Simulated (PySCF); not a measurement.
Dipole response of Rn⁺ (radon, charge +1)

[Xe] 4f14 5d10 6s2 6p5, 2P determinant. Computed with PySCF 2.14 in aug-cc-pVQZ-PP with ECP60MDF (7s7p5d3f2g, 92 functions), with a scalar-relativistic core potential. Coupled (time-dependent) response in atomic units; α is the mean over directions.

| method | mean α (bohr³) | α xx, yy, zz | C₆ (like pair) | S(−4) |
| --- | --- | --- | --- | --- |
| r2SCAN0 | 21.82 | 20.52, 22.47, 22.47 | 224.1 | 69.34 |
| M06-L | 23.23 | 21.75, 23.97, 23.97 | 241.0 | 83.01 |

S(−4) is the Cauchy moment in α(ω) = α(0) + S(−4) ω² + …

Spin-orbit coupling is absent.

α(iu) at M06-L:

```json
{"u (hartree)": "0", "α(iu) (bohr³)": "23.23"}
{"u (hartree)": "0.0500", "α(iu) (bohr³)": "23.03"}
{"u (hartree)": "0.100", "α(iu) (bohr³)": "22.44"}
{"u (hartree)": "0.200", "α(iu) (bohr³)": "20.41"}
{"u (hartree)": "0.300", "α(iu) (bohr³)": "17.85"}
{"u (hartree)": "0.500", "α(iu) (bohr³)": "13.06"}
{"u (hartree)": "0.750", "α(iu) (bohr³)": "8.946"}
{"u (hartree)": "1.00", "α(iu) (bohr³)": "6.447"}
{"u (hartree)": "1.50", "α(iu) (bohr³)": "3.862"}
{"u (hartree)": "2.00", "α(iu) (bohr³)": "2.632"}
{"u (hartree)": "3.00", "α(iu) (bohr³)": "1.496"}
{"u (hartree)": "5.00", "α(iu) (bohr³)": "0.6859"}
```

A single London oscillator, α(iu) = α/(1 + u²/ω²), gives C₆ = (3/4) ω α². Matching the computed C₆ needs ω = 4 × 241.0 / (3 × 23.23²) = 0.595 hartree.

For an ion, C₆ is the dispersion term alone; charge-induced terms of lower order in 1/R come first.

The components differ because the open shell of this determinant is not spherical; for a pure term their mean is the scalar polarisability.

Energies and moments cover only the electrons outside the core potential. Spin-orbit coupling, absent here, splits the open shell strongly.
